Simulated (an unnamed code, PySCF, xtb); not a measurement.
Reaction 2 R1 → P1, each structure at its B3LYP-D3(BJ)/def2-SVP stationary point, reached from a drawn start (curvature not checked).
R1, Cl3In (SMILES [Cl][In]([Cl])[Cl]) (charge 0, multiplicity 1, Z-matrix in Å and degrees):
```
In
Cl 1 2.3368
Cl 1 2.3368 2 120.00
Cl 1 2.3368 2 120.00 3 180.00
```
P1: Cl6In2 (SMILES [Cl][In-]1([Cl])[Cl+][In-]([Cl])([Cl])[Cl+]1), charge 0, multiplicity 1.

P less R. No zero-point or thermal terms; no spin–orbit coupling.

Cores are frozen in the correlated methods. In cc and def2 sets filled d and f shells under p-block atoms count as core.

Programs: unnamed code (Gaussian basis) for Hartree–Fock, density functionals and correlated methods; PySCF for M06-2X and the D3/D4 terms; xtb for the GFN methods. Each number belongs to the level named beside it. Elements past Kr take the def2 small-core potentials, without spin–orbit coupling.

```csv
level,reaction energy (kcal/mol)
GFN2-xTB,-39.56
PBE-D4/def2-TZVPP,-28.26
BLYP/def2-TZVPP,-18.59
r2SCAN-D3(BJ)/def2-TZVPP,-30.98
PBE0-D4/def2-TZVPP,-29.55
M06-2X/def2-TZVPP,-32.98
MP2/def2-QZVPP,-30.66
SCS-MP2/def2-SVP,-34.42
CCSD/def2-SVP,(withheld)
```

**Question.** Fill in the missing entries.

**Answer.** 
- CCSD/def2-SVP, reaction energy (kcal/mol): -34.23

The unnamed code is a first-principles code.
